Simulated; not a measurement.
Isolated molecules relaxed with PBE0-D4/def2-TZVP; ΔE leaves out vibrations. CCSD(T)/CBS is the MP2 limit (def2-TZVPP, def2-QZVPP) plus CCSD(T) − MP2 in def2-TZVPP, frozen cores. DFT in def2-TZVPP. Each species was taken in one conformer, which may not be the lowest. Close contacts that the SMILES don't draw, and that count in the energies: Cl···B 2.09 Å in `BC(C)(C)Cl`.

Consider the formal exchange of groups at a B–C bond: `BC(C)(C)Cl` + `CCO[SiH3]` → `BC(C)O[SiH3]` + `CC(C)Cl`.

CCSD(T)/CBS gives +26.6 kJ/mol.

**Question.** Another level gave +28.1 kJ/mol. Which?
A. HF/def2-TZVPP
B. MP2/def2-TZVPP
C. ωB97M-V/def2-TZVPP
D. CCSD/def2-TZVPP

**Answer.** C. ωB97M-V 28.1, MP2/def2-TZVPP 32.6, HF/def2-TZVPP 3.2, CCSD/def2-TZVPP 22.6 kJ/mol.

Largest T1 diagnostic among the species: 0.011.

In def2-TZVPP, CCSD(T) changes the Hartree–Fock value by +25.2 kJ/mol (the triples alone add +5.8 kJ/mol) and MP2 changes it by +29.4 kJ/mol. From PBE to PBE0 (25 % exact exchange), in def2-TZVPP and without D4, ΔE moves by −5.8 kJ/mol.

CCSD(T)/CBS has its own doubt, a few kJ/mol and more with outer-core shells, so smaller differences from it don't rank the levels.

Wall-clock times of runs on species here (11 to 14 atoms): PBE0-D4/def2-TZVPP single point (4 runs), 2.4 to 4.1 s each; CCSD(T)/def2-TZVPP single point (4 runs), 1.8 to 6.8 min each. They ran on 2 to 4 threads of Arm Neoverse V1 (where recorded). Some hosts were shared with other jobs. The program was a development build.
